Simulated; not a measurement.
All-electron atom: Rn IV in [Hg] 6p2 5f1 (not the ground configuration). Calculated with a radial shooting solver on a logarithmic mesh with Libxc functionals: scalar-relativistic Kohn-Sham, PBEsol, spin-polarised, spherical densities, point nucleus; open shells are filled with parallel spins first (spin-orbit coupling, left out, can overturn this in heavy ions).

Normalised radial functions P(r) = r R(r), r in bohr:

```
   r/bohr * 6d up (the largest magnitude, 0.664, reaches the edge; | marks zero)
 0.002742                             *
 0.003192                             *
 0.003716                             *
  0.00436                             *
 0.005076                             *
 0.005909                             *
  0.00688                             *
 0.008073                             *
 0.009399                             *
  0.01094                             *
  0.01274                             *
  0.01495                             *
   0.0174                             *
  0.02026                             |*
  0.02358                             |*
  0.02768                             |*
  0.03222                             | *
  0.03751                             | *
  0.04402                             |  *
  0.05124                             |  *
  0.05965                             |   *
  0.06945                             |    *
   0.0815                             |    *
  0.09487                             |     *
   0.1104                             |    *
   0.1286                             |   *
   0.1509                             | *
   0.1757                            *|
   0.2045                          *  |
     0.24                       *     |
   0.2794                     *       |
   0.3252                     *       |
   0.3786                       *     |
   0.4443                           * |
   0.5173                             |  *
   0.6022                             |       *
    0.701                             |           *
   0.8227                             |            *
   0.9577                             |           *
    1.115                             |      *
    1.298                             *
    1.523                     *       |
    1.773             *               |
    2.064       *                     |
    2.422   *                         |
     2.82  *                          |
    3.283     *                       |
    3.822         *                   |
    4.485               *             |
    5.222                    *        |
    6.079                        *    |
    7.077                           * |
    8.304                            *|
    9.668                             *
```

6d up (empty): eigenvalue -19.475 eV, 3 radial nodes at r = 0.170, 0.468, 1.31 bohr, <r> = 3.02 bohr, 90 % of the charge inside 4.37 bohr.

Timing: the calculation behind this took 0.48 s of wall time on one thread (processor not recorded).
